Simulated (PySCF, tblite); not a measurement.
Isomers of C4H6Cl3 (doublet state). Computed values, GFN2-xTB/tblite, gas phase, harmonic and unscaled. This tight-binding method is rough: wavenumbers can miss measured ones by several per cent, in bad cases by 10 to 20. One conformer each. Open shells enter through the occupations alone, without spin polarisation, and single modes of such species can be off by tens of per cent.

Electronic energies: B3LYP/pcH-1 single points on the GFN2-xTB geometries (PySCF, gas phase).

```tsv
SMILES	electronic energy, lowest = 0 (kcal/mol)
[CH2]CCC(Cl)(Cl)Cl	9.9
C[CH]CC(Cl)(Cl)Cl	3.1
CC[CH]C(Cl)(Cl)Cl	2.6
C[C](C)C(Cl)(Cl)Cl	0.0
```

**Question.** How do GFN2-xTB zero-point energies change the relative energies?

**Answer.** 
| SMILES | ZPE (kcal/mol) | of it from modes above 1550 cm⁻¹ | electronic (kcal/mol) | with ZPE, lowest = 0 (kcal/mol) | lowest mode (cm⁻¹) | rings |
| --- | --- | --- | --- | --- | --- | --- |
| C[C](C)C(Cl)(Cl)Cl | 54.2 | 25.8 | 0.0 | 0.0 | 15i | 0 |
| CC[CH]C(Cl)(Cl)Cl | 54.5 | 25.8 | 2.6 | 2.9 | 17 | 0 |
| C[CH]CC(Cl)(Cl)Cl | 54.4 | 25.7 | 3.1 | 3.3 | 48 | 0 |
| [CH2]CCC(Cl)(Cl)Cl | 54.4 | 26.0 | 9.9 | 10.1 | 52 | 0 |

The zero-point energies span 0.3 kcal/mol, from `C[C](C)C(Cl)(Cl)Cl` to `CC[CH]C(Cl)(Cl)Cl`. Slightly imaginary modes are left out of the zero-point energy: `C[C](C)C(Cl)(Cl)Cl` 15.0i cm⁻¹. The order is unchanged.

**Question.** And how do the electronic energies of GFN2-xTB itself compare?

**Answer.** `C[C](C)C(Cl)(Cl)Cl` 0.0; `CC[CH]C(Cl)(Cl)Cl` 6.8; `C[CH]CC(Cl)(Cl)Cl` 9.7; `[CH2]CCC(Cl)(Cl)Cl` 16.3 kcal/mol, lowest = 0. Against the energies above, taken from the same isomer `C[C](C)C(Cl)(Cl)Cl`, the largest difference is 6.6 kcal/mol.

Wall times with 13 atoms in the input: PySCF (4 runs), 81 s to 2.6 min each. They ran on one thread of various Arm Neoverse and Intel Xeon processors. Each time covers all that its run computed. The hosts were shared with other jobs.
